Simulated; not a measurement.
Initial-state core-level shifts of neutral copernicium when its valence configuration changes from [Rn] 5f14 6d10 7s2. Calculated with a radial shooting solver on a logarithmic mesh with Libxc functionals: scalar-relativistic Kohn-Sham, r2SCAN, spin-polarised, spherical densities, finite nucleus; open shells are filled with parallel spins first (spin-orbit coupling, left out, can overturn this in heavy ions); meta-GGA in the generalised Kohn-Sham scheme; Fermi nuclear charge, rms radius 6.07 fm (estimated from 0.836 A^(1/3) + 0.57 fm). Shifts are changes of the shell-averaged eigenvalues in eV (positive: less bound); the change of the density at the nucleus, which sets a Mossbauer isomer shift, is in e/bohr^3, on a base of 4.052e+07.

valence                    1s       3s       4d       6p  density at nucleus
5f14 6d9 7s2 7p1       -4.718   -4.769   -4.755   -4.467                +393
5f14 6d8 7s2 7p2       -9.005   -9.122   -9.084   -8.394                +765
5f13 6d10 7s2 7p1     -13.417  -14.788  -14.362   -7.248               +1291
5f14 6d9.5 7s2 7p0.5   -2.472   -2.496   -2.490   -2.361                +204
5f13 6d8 7s2 7p3      -22.189  -23.703  -23.214  -15.162               +2099
5f13 6d9 7s2 7p2      -17.849  -19.286  -18.833  -11.302               +1684
5f13.5 6d9.5 7s2 7p1   -9.052   -9.756   -9.541   -5.865                +842
5f14 6d10 7p2          -5.042   -4.943   -4.962   -5.041               -3624
5f12 6d10 7s2 7p2     -26.810  -29.629  -28.714  -14.146               +2599

Timing: 10 timed runs behind this took 0.32 to 0.36 s of wall time each (median 0.34 s), on one thread (processor not recorded).
